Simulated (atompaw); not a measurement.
Plane-wave convergence, PAW (atompaw) potential for ruthenium

atompaw 4.2.0.5 input, output lines left out:

```
Ru 44
LDA-PW scalarrelativistic loggrid 1500 logderivrange -2 5 176
5 5 4 0 0 0
5 0 1
5 1 0
4 2 7
0 0 0
c
c
c
c
v
c
c
c
v
c
v
2
2.70 2.30 2.25 2.00
y
0.85
n
y
0.75
n
y
2.85
n
custom polynom gramschmidtortho sinc
3 -0.5 troulliermartins
2.40
2.40
2.70
2.70
1.35
2.70
```

The pseudo-atom Hamiltonian at the reference potential is diagonalised in spherical Bessel functions j_l(qr) that vanish at 20 bohr, with q² up to the cutoff. All-electron valence levels (Ry): 5s -0.3315, 5p -0.0759, 4d -0.3969.

Task: How do the lowest levels (Ry) of each channel move with the cutoff, and are there ghosts?

Result:

| cutoff (Ry) | s #1 | s #2 | s #3 | p #1 | p #2 | p #3 | d #1 | d #2 | f #1 | f #2 | Σ f·Δε (mRy) |
| --- | --- | --- | --- | --- | --- | --- | --- | --- | --- | --- | --- |
| 8 | -5.8025 | -0.3303 | 0.0115 | -0.7467 | -0.0741 | 0.0531 | 0.0583 | 0.1417 | 0.1103 | 0.2345 | 3188.1 |
| 15 | -6.9620 | -0.3314 | 0.0114 | -3.1683 | -0.0758 | 0.0528 | 0.0582 | 0.1413 | 0.1103 | 0.2344 | 3186.2 |
| 30 | -7.0149 | -0.3315 | 0.0114 | -3.3521 | -0.0758 | 0.0528 | -0.3426 | 0.0616 | 0.1103 | 0.2344 | 380.6 |
| 45 | -7.0151 | -0.3315 | 0.0114 | -3.3530 | -0.0758 | 0.0528 | -0.3959 | 0.0613 | 0.1103 | 0.2344 | 7.1 |
| 70 | -7.0155 | -0.3315 | 0.0114 | -3.3532 | -0.0758 | 0.0528 | -0.3967 | 0.0613 | 0.1103 | 0.2344 | 1.8 |
| 100 | -7.0155 | -0.3315 | 0.0114 | -3.3532 | -0.0758 | 0.0528 | -0.3969 | 0.0613 | 0.1103 | 0.2344 | 0.1 |
| 400 | -7.0155 | -0.3315 | 0.0114 | -3.3532 | -0.0758 | 0.0528 | -0.3969 | 0.0613 | 0.1103 | 0.2344 | 0.0 |

Result: ghost states, extra bound levels that the all-electron valence spectrum of the same l lacks: s at -95.5 eV, p at -45.6 eV (a true bound ghost makes a file unfit for plane-wave use); 10 mRy is reached at 45 Ry and 1 mRy at 80 Ry.

The atompaw run behind this needed 3.3 s (wall time) on one thread (processor not recorded).
